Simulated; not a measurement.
Compare A (`N[SiH2][CH2][GeH3]`) with its isomer B (`C[N]([SiH3])[GeH3]`).

Computed with an electronic-structure code on PBE0-D4/def2-TZVP structures; ΔE is electronic, products minus reactants. CBS: MP2 limit from def2 TZ/QZ plus the TZ coupled-cluster correction, frozen cores. Functionals use def2-TZVPP. For Ge outer-core shells are correlated without core-valence functions, which leaves a few kJ/mol of doubt a bond. Scalar relativity is left out up to krypton. Each species was taken in one conformer, which may not be the lowest.

Question: Which is lower in electronic energy at CCSD(T)/CBS, and by how much? (Estimate.)

Answer: The calculation gave: A, by 70.2 kJ/mol.

Question: Give E(B) − E(A) in kJ/mol with CCSD/def2-TZVPP, PBE0-D4, HF/def2-TZVPP, ωB97M-V, CCSD(T)/def2-TZVPP, PBE-D4, B2PLYP. (Best estimate.)

Answer: the program gave: CCSD/def2-TZVPP 64.9, PBE0-D4 71.5, HF/def2-TZVPP 56.7, ωB97M-V 70.7, CCSD(T)/def2-TZVPP 64.9, PBE-D4 70.1, B2PLYP 65.2. None reverses the order clearly.

Largest T1 diagnostic: 0.011.

In def2-TZVPP, CCSD(T) changes the Hartree–Fock value by +8.3 kJ/mol (the triples alone add +0.0 kJ/mol) and MP2 changes it by +11.1 kJ/mol.

Wall times of runs on species here (13 atoms): PBE-D4/def2-TZVPP single point (2 runs), 2.6 to 18 s each; B97M-V/def2-TZVPP single point, 23 s; PBE0-D4/def2-TZVP relaxation (2 runs), 55 s to 3 min each; PBE0-D4/def2-TZVP vibrational analysis, 9.5 min. They ran on 4 threads of AMD EPYC or Arm Neoverse V2. The hosts were shared, and the program was a development build.
